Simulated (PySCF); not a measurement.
Species: C₃H₅FSSi.
SMILES with atom numbers: `[F:1][CH2:2][C:3]([SiH3:4])=[C:5]=[S:6]` (hydrogens: H7, H8 on C2; H9, H10, H11 on Si4)

Geometry (GFN2-xTB, Å), atoms numbered from 1 in this order:
```
atom  x, y, z in Å
F1    -0.869   -1.446    1.287
C2    -1.252   -0.782    0.145
C3    -0.297    0.330   -0.160
Si4    1.545   -0.082    0.124
C5    -0.621    1.517   -0.550
S6    -0.850    2.972   -1.065
H7    -2.269   -0.415    0.315
H8    -1.251   -1.531   -0.657
H9     2.328    1.034   -0.396
H10    1.748   -0.279    1.557
H11    1.792   -1.316   -0.625
```

Method used: TDDFT PBE0/def2-SVPD, vertical, gas phase, core orbitals frozen in the response in PySCF.

Excitation energies and transition dipoles (atomic units, axes of the coordinates) of those of the lowest 8 singlets that add 0.02 au or more to the mean polarisability:

```
state  ΔE (hartree)      μx      μy      μz
   S1        0.0979  -0.023   0.030   0.050
   S2        0.1845   0.059   0.074  -0.016
   S3        0.2148  -0.044  -0.011  -0.251
   S4        0.2174   0.087  -0.179  -0.134
   S5        0.2353  -0.243   0.829  -0.120
   S6        0.2381   0.697  -1.790   0.753
   S7        0.2452   0.232  -0.580   0.058
   S8        0.2462  -0.041  -0.148  -0.060
```

**Question.** What does each state add to αxx, αyy and αzz, and how do the sums compare with the full static tensor?

**Answer.** Each state adds 2 μα² / ΔE.

```tsv
state	αxx (au)	αyy (au)	αzz (au)
S1	0.01	0.02	0.05
S2	0.04	0.06	0.00
S3	0.02	0.00	0.59
S4	0.07	0.29	0.17
S5	0.50	5.84	0.12
S6	4.08	26.92	4.77
S7	0.44	2.74	0.03
S8	0.01	0.18	0.03
all 8 states	5.2	36.1	5.8
full response	81.3	118.2	70.5
share (%)	6	31	8
```

The rest comes from the higher roots of the same response equations.

**Question.** Give the full tensor and its principal values.

**Answer.** In au, rows and columns x, y, z:
```
x    81.3 -14.5   6.1
y   -14.5 118.2 -19.5
z     6.1 -19.5  70.5
```
Principal values 63.5, 76.3 and 130.2 au; mean 90.0 au (13.33 Å³).

**Question.** By how much does the contribution of these states grow at 1064 nm?

**Answer.** With ω = 0.0428 hartree each state's term in the mean polarisability goes from f / ΔE² to f / (ΔE² − ω²), f = (2/3) ΔE |μ|²; the sum over all 8 states goes from 15.66 to 16.19 au, a rise of 0.53 au.

A one-level model with all 34 active electrons at a single energy would need ΔE = √(N/α) = 16.7 eV to give this α, against S1 at 2.66 eV.

One conformer stands for the species.

Run time: the TDDFT PBE0/def2-SVPD run behind this (11 atoms in its input) took 8.8 s of wall time on one thread of AMD EPYC 9R45, with a peak memory of 0.71 GiB. The host was shared with other jobs, which can slow a run.
